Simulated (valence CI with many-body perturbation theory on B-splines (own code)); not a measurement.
## Energy levels of Rf⁹⁰⁺

Computed by relativistic CI+MBPT: four valence electrons over a frozen Dirac-Fock core [Ne], radial functions for each j: 11 s, 11 p, 10 d, 8 f, 5 g, 2 h, with the one-electron correlation potential Σ1, the two-electron term Σ2, the three-electron term Σ3, Breit, model QED; selected CI, second order for the rest, scaled by the run's own slope (own B-spline code, finite nucleus).

The last digits are not significant, and no measured levels were compared; by estimate large intervals hold to a few tenths of a per cent, small ones and those within an open d or f shell to about a per cent. Among the levels kept, up to 670 cm⁻¹ of a level comes from second order outside the variational space, and about a tenth of that is noise between levels of different J, which matters for small intervals.

Levels 136 to 171 of 171, with energies above the lowest level, (3s^2 3p1/2^2) J=0. "Leading %" is the weight of the configuration and term that name the level; weights of strongly mixed levels are sums over their largest components and can fall short. In the jj column 3d3/2^4 stands for four electrons in 3d with j = 3/2.

| No. | Configuration | Term | J | E (× 10³ cm⁻¹) | Leading % | g | Leading jj |
| --- | --- | --- | --- | --- | --- | --- | --- |
| 136 | 3p³3d | ⁵D° | 0 | 55596 | 46 |  | 3p1/2 3p3/2^2 3d3/2 (84 %) |
| 137 | 3p³3d | ³F° | 3 | 55655 | 32 | 1.030 | 3p1/2 3p3/2^2 3d3/2 (91 %) |
| 138 | 3p³3d | ³G° | 4 | 55660 | 40 | 1.038 | 3p1/2 3p3/2^2 3d3/2 (81 %) |
| 139 | 3s3p3d² | ⁵D° | 1 | 55812 | 26 | 1.125 | 3s 3p3/2 3d3/2^2 (70 %) |
| 140 | 3p³3d | ⁵D° | 2 | 55814 | 17 | 1.159 | 3s 3p3/2 3d3/2^2 (53 %) |
| 141 | 3s3p3d² | ⁵F° | 3 | 55888 | 13 | 1.132 | 3s 3p3/2 3d3/2^2 (57 %) |
| 142 | 3s3p²3d | ⁵F | 5 | 55924 | 65 | 1.301 | 3s 3p3/2^2 3d5/2 (100 %) |
| 143 | 3p³3d | ³F° | 2 | 55925 | 61 | 0.789 | 3p1/2 3p3/2^2 3d3/2 (88 %) |
| 144 | 3s3p²3d | ³F | 4 | 55969 | 50 | 1.307 | 3s 3p3/2^2 3d5/2 (100 %) |
| 145 | 3s3p3d² | ⁵D° | 0 | 55997 | 62 |  | 3s 3p3/2 3d3/2^2 (84 %) |
| 146 | 3s3p3d² | ⁵G° | 3 | 56097 | 13 | 1.040 | 3s 3p3/2 3d3/2^2 (63 %) |
| 147 | 3s3p3d² | ³F° | 4 | 56132 | 23 | 1.117 | 3s 3p3/2 3d3/2^2 (81 %) |
| 148 | 3p³3d | ³P° | 1 | 56159 | 16 | 1.083 | 3p1/2 3p3/2^2 3d3/2 (64 %) |
| 149 | 3s3p3d² | ⁵F° | 2 | 56172 | 13 | 1.183 | 3s 3p3/2 3d3/2^2 (64 %) |
| 150 | 3s3p²3d | ³P | 0 | 56264 | 70 |  | 3s 3p3/2^2 3d5/2 (99 %) |
| 151 | 3p³3d | ³D° | 1 | 56287 | 18 | 1.086 | 3p1/2 3p3/2^2 3d3/2 (67 %) |
| 152 | 3s3p²3d | ³P | 1 | 56344 | 44 | 1.468 | 3s 3p3/2^2 3d5/2 (99 %) |
| 153 | 3s3p²3d | ³D | 3 | 56359 | 41 | 1.227 | 3s 3p3/2^2 3d5/2 (99 %) |
| 154 | 3s3p3d² | ³P° | 2 | 56459 | 23 | 1.396 | 3s 3p3/2 3d3/2^2 (66 %) |
| 155 | 3s3p²3d | ³P | 2 | 56559 | 34 | 1.314 | 3s 3p3/2^2 3d5/2 (99 %) |
| 156 | 3s3p²3d | ³D | 3 | 56567 | 73 | 1.282 | 3s 3p3/2^2 3d5/2 (99 %) |
| 157 | 3s3p3d² | ³F° | 2 | 56594 | 34 | 0.904 | 3s 3p3/2 3d3/2^2 (82 %) |
| 158 | 3s3p3d² | ³D° | 1 | 56594 | 23 | 0.830 | 3s 3p3/2 3d3/2^2 (74 %) |
| 159 | 3s3p²3d | ³F | 4 | 56624 | 60 | 1.162 | 3s 3p3/2^2 3d5/2 (99 %) |
| 160 | 3s3p3d² | ³G° | 3 | 56662 | 29 | 0.986 | 3s 3p3/2 3d3/2^2 (71 %) |
| 161 | 3s3p²3d | ³D | 3 | 56729 | 50 | 1.248 | 3s 3p3/2^2 3d5/2 (99 %) |
| 162 | 3s3p²3d | ¹D | 2 | 56758 | 45 | 1.062 | 3s 3p3/2^2 3d5/2 (99 %) |
| 163 | 3s3p²3d | ¹P | 1 | 56907 | 36 | 1.029 | 3s 3p3/2^2 3d5/2 (99 %) |
| 164 | 3s3p3d² | ¹P° | 1 | 57005 | 16 | 1.050 | 3s 3p3/2 3d3/2^2 (74 %) |
| 165 | 3s3p²3d | ¹D | 2 | 57051 | 33 | 1.111 | 3s 3p3/2^2 3d5/2 (99 %) |
| 166 | 3p²3d² | ³F | 2 | 58188 | 24 | 0.793 | 3p1/2 3p3/2 3d3/2^2 (95 %) |
| 167 | 3p²3d² | ⁵F | 1 | 58262 | 50 | 0.325 | 3p1/2 3p3/2 3d3/2^2 (98 %) |
| 168 | 3s²3p4s | ³P° | 0 | 58277 | 100 |  | 3s^2 3p1/2 4s (100 %) |
| 169 | 3s²3p4s | ³P° | 1 | 58303 | 67 | 1.302 | 3s^2 3p1/2 4s (100 %) |
| 170 | 3p²3d² | ³G | 3 | 58316 | 34 | 0.903 | 3p1/2 3p3/2 3d3/2^2 (99 %) |
| 171 | 3p²3d² | ³H | 4 | 58344 | 38 | 0.958 | 3p1/2 3p3/2 3d3/2^2 (99 %) |

Timing: the run behind this needed 1.9 min of wall time on one thread of Arm Neoverse V2. The host was shared with other jobs, which can slow a run.
